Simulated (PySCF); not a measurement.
Isomers of C5H15NSi2 and their computed core-level spectra.

Method used: PySCF, delta-SCF UKS SCAN, pcX-2 on the ionised atom, pcseg-1 elsewhere, spin-free X2C. Geometries: PBE0-D3(BJ)/def2-SVP; isolated species, one conformer each.

Line lists (1s up to Mg, 2p3/2 beyond; areas count atoms within a level, one atom standing for each set equivalent by bonding):
1. C 1s: 289.84 (area 1), 289.89 (area 1), 289.98 (area 1), 290.34 (area 1), 290.44 (area 1) eV; N 1s: 403.67 eV; Si 2p3/2: 106.07 (area 1), 106.43 (area 1) eV
2. C 1s: 289.81 (area 1), 290.01 (area 1), 290.06 (area 1), 290.52 (area 1), 291.51 (area 1) eV; N 1s: 404.22 eV; Si 2p3/2: 105.89 (area 1), 106.26 (area 1) eV
3. C 1s: 289.97 (area 1), 290.31 (area 1), 290.50 (area 1), 291.13 (area 2) eV; N 1s: 404.41 eV; Si 2p3/2: 105.86 (area 1), 105.96 (area 1) eV
4. C 1s: 289.70 (area 1), 289.80 (area 1), 289.95 (area 1), 291.36 (area 2) eV; N 1s: 404.10 eV; Si 2p3/2: 106.10 (area 1), 106.37 (area 1) eV
5. C 1s: 290.04 (area 2), 290.30 (area 2), 291.39 (area 1) eV; N 1s: 403.44 eV; Si 2p3/2: 106.36 eV

Structures:
A. `C[SiH2]/C=C\[SiH2]N(C)C`
B. `CN(C)[C@H]1CC[SiH2][SiH2]1`
C. `C(=C/C)/C[SiH2][SiH2]NC`
D. `C1[Si@H](N[SiH2]C1)C(C)C`
E. `[SiH2]1N([SiH2]CC1)C(C)C`

Q: Match each list to its structure.

A: 
- 1 = D: another candidate has the same counts of sites, so positions decide. C 1s: 289.84 sp3 carbon bound to silicon, 289.89 sp3 carbon bound to silicon, 289.98 sp3 carbon bound to silicon, 290.34 methyl carbon, 290.44 methyl carbon; N 1s: 403.67 nitrogen bridging silicon atoms; Si 2p3/2: 106.07 SiH silicon, 106.43 SiH2 silicon.
- 2 = C: another candidate has the same counts of sites, so positions decide. C 1s: 289.81 alkene CH carbon, 290.01 alkene CH carbon, 290.06 sp3 carbon bound to silicon, 290.52 allylic carbon, 291.51 N-methyl carbon; N 1s: 404.22 silicon-bound nitrogen; Si 2p3/2: 105.89 SiH2 silicon, 106.26 SiH2 silicon.
- 3 = B: another candidate has the same counts of sites, so positions decide. C 1s: 289.97 sp3 carbon bound to silicon, 290.31 ring CH2 carbon, 290.50 sp3 carbon bound to nitrogen, 291.13 N-methyl carbon (×2); N 1s: 404.41 tertiary amine nitrogen; Si 2p3/2: 105.86 SiH2 silicon, 105.96 SiH2 silicon.
- 4 = A: another candidate has the same counts of sites, so positions decide. C 1s: 289.70 alkene CH carbon, 289.80 alkene CH carbon, 289.95 Si-methyl carbon, 291.36 N-methyl carbon (×2); N 1s: 404.10 silicon-bound nitrogen; Si 2p3/2: 106.10 SiH2 silicon, 106.37 SiH2 silicon.
- 5 = E: no other candidate has these counts of sites. C 1s: 290.04 sp3 carbon bound to silicon (×2), 290.30 methyl carbon (×2), 291.39 sp3 carbon bound to nitrogen; N 1s: 403.44 nitrogen bridging silicon atoms; Si 2p3/2: 106.36 SiH2 silicon (×2).

The 2p values aren't plain energy differences: one relaxed spin-free 2p hole is combined with a matrix within the shell (ground-state 2p orbital-energy differences and spin–orbit coupling). 2p3/2, the mean of its two sublevels, lies a third of the splitting below the shell's mean and 2p1/2 two thirds above it; the statistical areas are 2:1.

Cost: 5 timed runs behind this (inputs of 23 atoms) took 2.6 to 7.7 min of wall time each (median 3.9 min), on one thread of Arm Neoverse N1 or Intel Xeon 6975P-C. The hosts were shared with other jobs, which can slow a run.
